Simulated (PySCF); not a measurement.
Two species compared at the same levels of theory.

First species: C4H11NOSi.
Z-matrix (Å and degrees, GFN2-xTB geometry), rows numbered from 1:
```
C 
O   1  1.3937
Si  2  1.6229  1  128.67
N   3  1.7237  2  109.09  1   -59.79
C   4  1.4262  3  124.15  2  -179.82
C   5  1.4999  4  118.60  3  -142.23
C   5  1.4976  4  118.47  3   -72.82
H   1  1.0932  2  110.60  3   -68.57
H   1  1.0914  2  108.08  3   172.19
H   1  1.0925  2  111.37  3    52.26
H   3  1.4641  2  113.57  1    57.29
H   3  1.4604  2   97.83  1   177.47
H   4  1.0119  3  116.65  2   -32.71
H   5  1.0895  4  115.20  3    72.13
H   6  1.0792  5  117.32  7  -107.65
H   6  1.0793  5  118.73  7   108.56
H   7  1.0790  5  118.54  6  -108.66
H   7  1.0776  5  117.21  6   107.67
```

Second species: C5H5FOSi.
SMILES: `C#C[SiH2]/C(F)=C\C=O`

Levels: wB97X-D/def2-SVPD for dipole moment, HOMO energy, LUMO energy, HOMO–LUMO gap, static isotropic polarisability and electronic spatial extent ⟨r²⟩ about the centre of nuclear charge; TDDFT wB97X-D/def2-SVPD for lowest singlet excitation; TDA wB97X-D/def2-SVPD for lowest triplet excitation (Tamm–Dancoff); GFN2-xTB for rotational constant A and rotational constant C. Geometries: GFN2-xTB. All species are isolated and taken at one optimised geometry, non-relativistic unless stated; the electronic structure was computed with PySCF and density fitting.

Dipoles, sizes and rotational constants follow the conformer. The torsions of the flexible species, by atom-mapped SMILES:
- `[CH3:1][O:2][SiH2:3][NH:4][CH:5]1[CH2:6][CH2:7]1`: C1–O2–Si3–N4 -60°, O2–Si3–N4–C5 180°, Si3–N4–C5–C6 -142°
- `[CH:1]#[C:2][SiH2:3]/[C:4]([F:5])=[CH:6]\[CH:7]=[O:8]`: C2–Si3–C4–F5 120°, C4–C6–C7–O8 -178°

(1) Which of the two has the higher LUMO energy, and by how much?

(2) Which of the two has the higher HOMO energy, and by how much?

(3) Which of the two has the higher T1 energy, and by how much?

(4) Which of the two has the higher rotational constant A, and by how much?

(5) Which of the two has the higher ⟨r²⟩, and by how much?

(6) Which of the two has the higher dipole moment, and by how much?

(7) Which has the higher S1 energy?

(8) Which of the two has the higher HOMO–LUMO gap, and by how much?

Answers

(1) The first: 2.26 eV against -0.46 eV, a difference of 2.72 eV.

(2) The first: -8.78 eV against -9.68 eV, a difference of 0.90 eV.

(3) The first: 6.46 eV against 3.32 eV, a difference of 3.14 eV.

(4) The first: 5.332 GHz against 1.771 GHz, a difference of 3.561 GHz.

(5) The second: 1316 bohr² against 1289 bohr², a difference of 27 bohr².

(6) The second: 3.23 D against 1.46 D, a difference of 1.77 D.

(7) The first: 6.69 eV against 3.80 eV, a difference of 2.89 eV.

(8) The first: 11.04 eV against 9.22 eV, a difference of 1.82 eV.

On the first: The vertical singlet–triplet gap S1 − T1 is 0.23 eV (TDDFT singlet less Tamm–Dancoff triplet; S1: HOMO→LUMO+1, weight 0.80; T1: HOMO→LUMO+1, weight 0.79). No computed singlet falls in the visible range (750 to 380 nm, 1.65 to 3.26 eV); S1 lies 3.43 eV above its blue end.

On the second: No computed singlet falls in the visible range (750 to 380 nm, 1.65 to 3.26 eV); S1 lies 0.54 eV above its blue end. In atomic units the dipole is 1.27 e·bohr (1 au = 2.5417 D).

Run times: of two timed runs behind this (TDDFT wB97X-D/def2-SVPD; inputs of 13 to 18 atoms), the shorter took 75 s of wall time and the longer 1.7 min, on one thread of Arm Neoverse N1. The hosts were shared with other jobs.
